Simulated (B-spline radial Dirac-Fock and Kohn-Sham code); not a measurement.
# Kohn-Sham estimates against Dirac-Fock for the levels of Rf

System: the Rf atom in the configuration 1s2 2s2 2p6 3s2 3p6 3d10 4s2 4p6 4d10 4f14 5s2 5p6 5d10 5f14 6s2 6p6 6d4 (an excited configuration).

The density-functional columns are spherical, spin-unpolarised Dirac-Kohn-Sham results without Breit or QED terms: −ε is minus the orbital energy of the initial state and ΔSCF the difference of two total energies. The reference in the last column comes from Dirac-Fock energy differences between relaxed states, corrected for Breit and QED terms. All numbers are from a radial atomic solver, in eV; a selection of levels is shown. For the 1s level of heavy atoms much of the gap between ΔSCF and the reference is the Breit and QED part, -1144.4 eV here; for other levels the error of the functional can be larger.

```
level    LDA −ε  LDA ΔSCF  Dirac-Fock
    K  157008.8  157962.8    156802.0
   L1   30803.7   30987.8     30979.1
   L2   29903.4   30152.4     29975.0
   L3   22719.4   22892.4     22873.7
   M1    8067.3    8119.8      8194.4
   M2    7638.5    7696.8      7733.4
   M3    5931.5    5977.4      6033.4
   M4    5255.3    5312.4      5330.7
   M5    4937.9    4991.2      5018.1
   N1    2195.9    2216.4      2271.7
   N2    1992.3    2013.2      2054.9
   N3    1520.5    1538.2      1581.7
   N4    1199.7    1217.8      1244.6
   N5    1118.0    1135.4      1162.6
   N6     695.0     713.9       717.6
   N7     671.7     690.3       694.9
   O1     519.3     528.4       548.7
   O2     432.5     441.4       455.7
   O3     305.3     313.1       331.3
   O4     178.4     185.7       194.5
   O5     159.8     166.9       176.0
   O6     17.70     23.55       20.52
   O7     14.72     20.45       17.61
   P1     75.54     80.63       83.60
   P2     48.53     53.31       52.97
   P3     28.19     32.40       31.91
 P4,5      1.98      4.93        3.10
```

Values without a named source are computed, but for edge energies of neutral atoms, which are taken from tables.
